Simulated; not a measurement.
The numbers below are computed, except where a source is named.
Question: These are the eigenvalues of the occupied orbitals of an atom or ion with whole-number occupations (hartree). Code: a radial shooting solver on a logarithmic mesh with Libxc functionals. Model: scalar-relativistic Kohn-Sham, SCAN, spin-polarised, spherical densities, finite nucleus; meta-GGA in the generalised Kohn-Sham scheme; Fermi nuclear charge, rms radius of each element as measured or else 0.836 A^(1/3) + 0.57 fm.

1s up: -4883.352
1s down: -4883.350
2s up: -953.9144
2s down: -953.8876
2p up: -781.7415
2p down: -781.7135
3s up: -263.9312
3s down: -263.9187
3p up: -216.5364
3p down: -216.5202
3d up: -178.6266
3d down: -178.5990
4s up: -87.32614
4s down: -87.28112
4p up: -71.73547
4p down: -71.69414
4d up: -57.17092
4d down: -57.11935
4f up: -42.28734
4f down: -42.23247
5s up: -37.14391
5s down: -36.90587
5p up: -31.76905
5p down: -31.51246
5d up: -26.23003

Which element is it, and in what charge state? The configuration may be excited. Open shells, if any, are filled with parallel spins first.

Answer: Z = 97, berkelium, charge +26: Bk26+ in [Xe] 4f14 5d3. The list shows which subshells hold electrons but not how many an open one holds; the 1s level, -4883.4 hartree, gives Z - s = 98.8 by -(Z - s)^2/2, which with screening and relativity narrows Z to a few neighbours, and the depths of the outer levels then fix element, charge and occupations together.

The run behind this took 0.27 s (wall time) on one thread (processor not recorded).
